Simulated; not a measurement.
Species: the americium ion Am69+. Configuration: [Ar] 3d8.

All-electron calculation, scalar-relativistic Kohn-Sham, LDA (Slater exchange, VWN5 correlation), spin-polarised, spherical densities, finite nucleus; open shells are filled with parallel spins first (spin-orbit coupling, left out, can overturn this in heavy ions); Fermi nuclear charge, rms radius 5.9048 fm. Program: a radial shooting solver on a logarithmic mesh with Libxc functionals.

Energy parts (hartree):
total: -25623.7919
kinetic: 31261.0872
electron-nucleus: -59977.8685
Hartree: 3390.3565
exchange-correlation: -297.3672

Orbitals (lengths in bohr, moments of r in powers of bohr; r(90%) holds 90 % of the orbital's charge):
orbital,occ.,eigenvalue (hartree),r(90%)
1s up,1,-4785.557,0.0242
1s down,1,-4785.542,0.0242
2s up,1,-1048.452,0.0852
2s down,1,-1048.039,0.0851
2p up,3,-893.6971,0.0836
2p down,3,-893.3316,0.0836
3s up,1,-386.2913,0.201
3s down,1,-385.7880,0.201
3p up,3,-342.7957,0.209
3p down,3,-342.3119,0.210
3d up,5,-309.6612,0.194
3d down,3,-309.0719,0.195

The highest occupied level is 3d down at -8410.3 eV. Spin moment in Bohr magnetons: 2. The spin density at the nucleus is -163.3 e/bohr^3 (1s -39.5, 2s -338.6, 3s 214.8). Summed over all electrons, <r^2> = 0.3566 bohr^2, which gives a Langevin (diamagnetic) susceptibility term of -0.282 x 10^-6 cm^3/mol. The density falls to 0.001 e/bohr^3 at r = 0.48 bohr. For comparison, the ionisation energy in NIST's Atomic Spectra Database is 8390 eV (theoretical). In exact Kohn-Sham theory the highest level is minus the ionisation energy; the functional's error, spin-orbit coupling or QED terms that a run lacks, the filling of open shells and the uncertainty of a tabulated value can all part the two.

Cost: the run behind this needed 0.12 s (wall time) on one thread (processor not recorded).
